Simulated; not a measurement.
Total energies of Hf(C7H7)(C5H4Me) (C₁₃H₁₄Hf) from the program at PBE-D4/def2-SVP, gas phase (1 Eh = 27.2114 eV = 2625.5 kJ/mol). The reference geometry is relaxed at PBE-D4/def2-SVP.

```tsv
state	geometry	energy (Eh)
charge 0 singlet	reference	-550.90441
charge 1 doublet	reference	-550.65801
charge -1 doublet	reference	-550.89198
charge 0 triplet	relaxed at PBE-D4/def2-SVP	-550.84237
free Hf atom (triplet)	–	-47.86708
free C atom (triplet)	–	-37.75124
free H atom (doublet)	–	-0.49863
```

In the def2 sets Hf takes a core potential; there is no spin–orbit coupling.

Work out the vertical ionisation energy to the doublet.

E(charge 1 doublet) − E(charge 0 singlet) = -550.65801 − (-550.90441) = 0.24640 Eh = 6.70 eV. For comparison, −ε of the highest occupied level is 4.28 eV at this level, 2.42 eV less.

Work out the vertical electron affinity, to the doublet.

E(charge 0 singlet) − E(charge -1 doublet) = -550.90441 − (-550.89198) = -0.01243 Eh = -0.34 eV; negative, so the extra electron isn't bound. The basis lacks diffuse functions, which makes affinities too small.

Give the fundamental gap IE − EA, the Mulliken electronegativity (IE + EA)/2 and the hardness (IE − EA)/2.

From the values in Eh: IE − EA = 0.24640 − (-0.01243) = 0.25883 Eh = 7.04 eV; (IE + EA)/2 = 3.18 eV; (IE − EA)/2 = 3.52 eV. The HOMO–LUMO gap of the same run is 2.40 eV, 4.64 eV smaller than the fundamental gap.

Which of the charge 0 states is lowest, and how far above it are the others?

The singlet. triplet: -550.84237 − (-550.90441) = 0.06204 Eh = 162.9 kJ/mol.

What is the binding energy per atom against free atoms?

Atoms: 1 × (-47.86708) + 13 × (-37.75124) + 14 × (-0.49863) = -545.61402 Eh. Binding: -545.61402 − (-550.90441) = 5.29039 Eh = 143.96 eV, or 5.14 eV for each of 28 atoms (no zero-point energy, no counterpoise term).

At PBE-D4/def2-SVP the highest occupied level of the charge -1 doublet lies above zero (up to 2.69 eV). By energy differences it is unbound by 0.34 eV (vertical, against the charge 0 singlet, at PBE-D4/def2-SVP) and held by the finite basis.

Time and hardware: 4 timed runs behind this (PBE-D4/def2-SVP single point; inputs of 28 atoms) needed 9 to 71 s of wall time each, on 4 threads of Arm Neoverse V1. Launch command: `dft run in.yaml --threads 4 --pin off --events-out ev --progress --plain --max-ram 6963MiB`. The hosts were shared with other jobs. The program was a development build.
